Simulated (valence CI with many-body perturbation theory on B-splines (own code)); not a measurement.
# E1 line list for Lv LXXXVI

Method: relativistic CI+MBPT: three valence electrons over a frozen Dirac-Fock core [Ar] 3d10, a basis of 11 s, 11 p, 9 d, 7 f, 5 g, 2 h, 1 i functions for each j, with the one-electron correlation potential Σ1, the two-electron term Σ2, the three-electron term Σ3, Breit, model QED; selected CI, second order for the rest (own B-spline code, finite nucleus).

No measured spectrum was set against this ion. As an estimate, large intervals hold to a few tenths of a per cent, small ones and those within an open d or f shell to about a per cent. The start configuration was taken from a lighter ion of the sequence.

Lines 51 to 100 of 260 in falling wavelength, among levels below 3359.0 eV, chosen from the strongest by gf and those to the six lowest levels. Wavelengths and rates use the calculated energies. Electric multipoles are in the length gauge, E1 and E2 with the static RPA response of the core. Weak lines are less certain than strong ones. Lines between different terms over intervals too small for the method are left out, as are lines whose strength nearly cancels. The highest levels of a list are the least certain.

Levels are named by their leading jj configuration (3d3/2^4 stands for four electrons in 3d with j = 3/2), which in mixed levels can hold well under half, so a name can repeat and another be missing. Letters in brackets count levels of one name in rising energy.

```tsv
λ vac (nm)	Upper	Lower	A (s⁻¹)	S (a.u.) with core polarisation	S without
4.988	(4p1/2 4p3/2 4d3/2) J=3/2 [b]	(4s 4p3/2 4d3/2) J=5/2 [a]	8.30e+10	2.03e-02	2.13e-02
4.940	(4p1/2^2 4d3/2) J=3/2	(4s 4p1/2 4d3/2) J=3/2 [a]	5.32e+10	1.27e-02	1.33e-02
4.835	(4p1/2^2 4p3/2) J=3/2	(4s 4p1/2 4p3/2) J=3/2 [a]	4.45e+10	9.93e-03	1.04e-02
4.569	(4s 4p1/2 4d3/2) J=3/2 [a]	(4s 4p1/2 4p3/2) J=3/2 [b]	5.96e+10	1.12e-02	1.17e-02
4.298	(4s 4p1/2 4d3/2) J=5/2	(4s 4p1/2 4p3/2) J=3/2 [b]	1.82e+10	4.27e-03	4.46e-03
4.284	(4p1/2 4p3/2 4d3/2) J=5/2 [a]	(4p1/2 4p3/2^2) J=5/2	8.52e+10	1.98e-02	2.07e-02
4.255	(4s 4p1/2 4d3/2) J=3/2 [a]	(4s 4p1/2 4p3/2) J=5/2	2.00e+10	3.05e-03	3.18e-03
4.092	(4p1/2^2 4d3/2) J=3/2	(4p1/2^2 4p3/2) J=3/2	1.07e+11	1.44e-02	1.50e-02
4.019	(4s 4p1/2 4d3/2) J=3/2 [a]	(4s 4p1/2 4p3/2) J=3/2 [a]	2.23e+10	2.86e-03	2.96e-03
4.018	(4s 4p1/2 4d3/2) J=5/2	(4s 4p1/2 4p3/2) J=5/2	7.55e+10	1.45e-02	1.51e-02
3.963	(4s 4p1/2 4d3/2) J=1/2	(4s 4p1/2 4p3/2) J=3/2 [b]	8.98e+09	5.52e-04	5.69e-04
3.898	(4s 4p1/2 4d3/2) J=3/2 [b]	(4s 4p1/2 4p3/2) J=3/2 [b]	1.36e+10	1.59e-03	1.65e-03
3.814	(4s^2 4d3/2) J=3/2	(4s^2 4p3/2) J=3/2	4.82e+10	5.28e-03	5.46e-03
3.807	(4s 4p1/2 4d3/2) J=5/2	(4s 4p1/2 4p3/2) J=3/2 [a]	1.42e+09	2.32e-04	2.39e-04
3.667	(4s 4p1/2 4d3/2) J=3/2 [b]	(4s 4p1/2 4p3/2) J=5/2	1.34e+09	1.30e-04	1.32e-04
3.543	(4s 4p1/2 4d3/2) J=1/2	(4s 4p1/2 4p3/2) J=3/2 [a]	2.05e+10	8.98e-04	9.35e-04
3.490	(4s 4p1/2 4d3/2) J=3/2 [b]	(4s 4p1/2 4p3/2) J=3/2 [a]	4.21e+10	3.54e-03	3.66e-03
3.227	(4s 4p1/2 4f7/2) J=7/2 [b]	(4s 4p1/2 4d5/2) J=5/2 [b]	6.99e+11	9.27e-02	9.59e-02
3.223	(4s 4p1/2 4f7/2) J=5/2	(4s 4p1/2 4d5/2) J=3/2	8.36e+11	8.29e-02	8.59e-02
3.202	(4s 4p1/2 4f7/2) J=5/2	(4s 4p1/2 4d5/2) J=5/2 [b]	1.31e+11	1.27e-02	1.32e-02
3.192	(4s^2 4f7/2) J=7/2	(4s^2 4d5/2) J=5/2	8.74e+11	1.12e-01	1.16e-01
3.189	(4p1/2^2 4f7/2) J=7/2	(4p1/2^2 4d5/2) J=5/2	6.70e+11	8.58e-02	8.86e-02
3.186	(4s 4p1/2 4f7/2) J=7/2 [a]	(4s 4p1/2 4d5/2) J=5/2 [a]	7.84e+11	1.00e-01	1.04e-01
3.179	(4s 4p1/2 4f7/2) J=9/2	(4s 4p1/2 4d5/2) J=7/2	6.69e+11	1.06e-01	1.09e-01
3.142	(4s 4p1/2 4f7/2) J=7/2 [b]	(4s 4p1/2 4d5/2) J=7/2	9.84e+10	1.20e-02	1.25e-02
2.521	(4s 4p1/2 4d5/2) J=5/2 [a]	(4s 4p1/2 4p3/2) J=3/2 [b]	2.96e+10	1.40e-03	1.45e-03
2.487	(4s 4p3/2 4d5/2) J=3/2 [a]	(4s 4p3/2^2) J=3/2	1.14e+12	3.45e-02	3.58e-02
2.463	(4s 4p3/2 4d5/2) J=3/2 [a]	(4s 4p3/2^2) J=1/2	3.33e+11	9.81e-03	1.02e-02
2.428	(4p1/2 4p3/2 4d5/2) J=3/2	(4p1/2 4p3/2^2) J=5/2	2.03e+11	5.75e-03	5.97e-03
2.422	(4s 4p1/2 4d5/2) J=5/2 [a]	(4s 4p1/2 4p3/2) J=5/2	7.61e+10	3.20e-03	3.33e-03
2.417	(4p1/2 4p3/2 4d5/2) J=5/2	(4p1/2 4p3/2^2) J=5/2	1.43e+12	6.00e-02	6.22e-02
2.416	(4p1/2 4p3/2 4d5/2) J=3/2	(4p1/2 4p3/2^2) J=3/2	1.51e+12	4.20e-02	4.35e-02
2.405	(4p1/2 4p3/2 4d5/2) J=5/2	(4p1/2 4p3/2^2) J=3/2	1.62e+11	6.68e-03	6.92e-03
2.404	(4s 4p1/2 4f5/2) J=5/2 [b]	(4s 4p1/2 4d3/2) J=3/2 [b]	1.34e+12	5.53e-02	5.73e-02
2.403	(4s 4p1/2 4d5/2) J=3/2	(4s 4p1/2 4p3/2) J=1/2	2.10e+12	5.76e-02	5.97e-02
2.401	(4s 4p1/2 4f5/2) J=3/2	(4s 4p1/2 4d3/2) J=3/2 [b]	3.73e+11	1.02e-02	1.06e-02
2.400	(4s 4p1/2 4d5/2) J=5/2 [b]	(4s 4p1/2 4p3/2) J=3/2 [b]	2.13e+12	8.73e-02	9.05e-02
2.389	(4s 4p1/2 4d5/2) J=3/2	(4s 4p1/2 4p3/2) J=3/2 [b]	6.05e+11	1.63e-02	1.69e-02
2.378	(4p1/2^2 4d5/2) J=5/2	(4p1/2^2 4p3/2) J=3/2	2.38e+12	9.46e-02	9.81e-02
2.377	(4s 4p1/2 4f5/2) J=3/2	(4s 4p1/2 4d3/2) J=1/2	1.42e+12	3.77e-02	3.91e-02
2.374	(4s 4p3/2 4d5/2) J=5/2 [a]	(4s 4p3/2^2) J=5/2	2.03e+12	8.05e-02	8.36e-02
2.369	(4s^2 4f5/2) J=5/2	(4s^2 4d3/2) J=3/2	1.68e+12	6.62e-02	6.87e-02
2.369	(4s 4p3/2 4d5/2) J=1/2	(4s 4p3/2^2) J=1/2	2.98e+12	3.91e-02	4.06e-02
2.361	(4s 4p3/2 4d5/2) J=3/2 [b]	(4s 4p3/2^2) J=3/2	4.08e+11	1.06e-02	1.10e-02
2.356	(4s 4p1/2 4d5/2) J=7/2	(4s 4p1/2 4p3/2) J=5/2	2.45e+12	1.26e-01	1.31e-01
2.351	(4s^2 4d5/2) J=5/2	(4s^2 4p3/2) J=3/2	2.89e+12	1.11e-01	1.15e-01
2.344	(4s 4p1/2 4d5/2) J=5/2 [a]	(4s 4p1/2 4p3/2) J=3/2 [a]	2.68e+12	1.02e-01	1.06e-01
2.340	(4s 4p3/2 4d5/2) J=3/2 [b]	(4s 4p3/2^2) J=1/2	2.36e+12	5.97e-02	6.19e-02
2.337	(4s 4p3/2 4d5/2) J=5/2 [b]	(4s 4p3/2^2) J=3/2	4.68e+12	1.77e-01	1.84e-01
2.335	(4s 4p3/2 4d5/2) J=7/2 [a]	(4s 4p3/2^2) J=5/2	2.61e+12	1.31e-01	1.36e-01
```

The run behind this took 2 min (wall time) on one thread of Arm Neoverse V1. The host was shared with other jobs.
